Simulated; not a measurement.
Input:

Input:
```yaml
crystal:
  periodic: [false, false, false]
  atoms:
    - {symbol: Se, position_ang: [-0.00812663, -0.28330172, 0.07847759]}
    - {symbol: F, position_ang: [1.93385004, -0.25006775, 0.02401380]}
    - {symbol: F, position_ang: [0.04141530, 1.44377429, -0.39994083]}
    - {symbol: F, position_ang: [-1.94456472, -0.12345560, 0.07945614]}
basis:
  gaussian:
    orbitals: aug-cc-pVDZ
total_charge: -1
magnetization: {spin_polarized: false}
correlation: {method: ccsd_t, electrons: outside_noble_gas}
```

Question: Predict the final energy.

Answer: -2698.99620 Eh (CCSD(T)/aug-cc-pVDZ). The basis has 105 functions.
